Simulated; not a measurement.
Species: In II. Configuration: [Kr] 4d10 5s1 6s1 (not the ground configuration). Method: scalar-relativistic Kohn-Sham, PBE, spin-unpolarised, spherical densities, finite nucleus; Fermi nuclear charge, rms radius 4.6156 fm; computed with a radial shooting solver on a logarithmic mesh with Libxc functionals.

Normalised radial functions P(r) = r R(r), r in bohr:

```
   r/bohr * 3d, o 4s (the largest magnitude, 1.78, reaches the edge; | marks zero, & curves that meet)
 0.001023                             *o
 0.001398                             *o
  0.00191                             *o
 0.002589                             * o
 0.003537                             * o
 0.004832                             *  o
 0.006601                             *  o
 0.009018                             *   o
  0.01232                             *   o
   0.0167                             *   o
  0.02281                             *  o
  0.03116                             |*o
  0.04257                            o| *
  0.05816                        o    |   *
  0.07945                      o      |       *
   0.1077                       o     |            *
   0.1471                             o                   *
    0.201                             |      o                 *
   0.2746                             |          o               *
   0.3751                             |   o                  *
   0.5124                   o         |             *
   0.6945          o                  |     *
   0.9488            o                | *
    1.296                    o        *
    1.771                          o  *
    2.419                             &
    3.279                             &
    4.479                             &
    6.119                             &
     8.36                             &
    11.42                             &
     15.6                             &
```

3d: eigenvalue -445.47 eV, 0 radial nodes, <r> = 0.324 bohr, 90 % of the charge inside 0.512 bohr. 4s: eigenvalue -132.44 eV, 3 radial nodes at r = 0.0372, 0.149, 0.414 bohr, <r> = 0.848 bohr, 90 % of the charge inside 1.23 bohr.

Cost: the calculation behind this took 0.13 s (wall time) on one thread (processor not recorded).
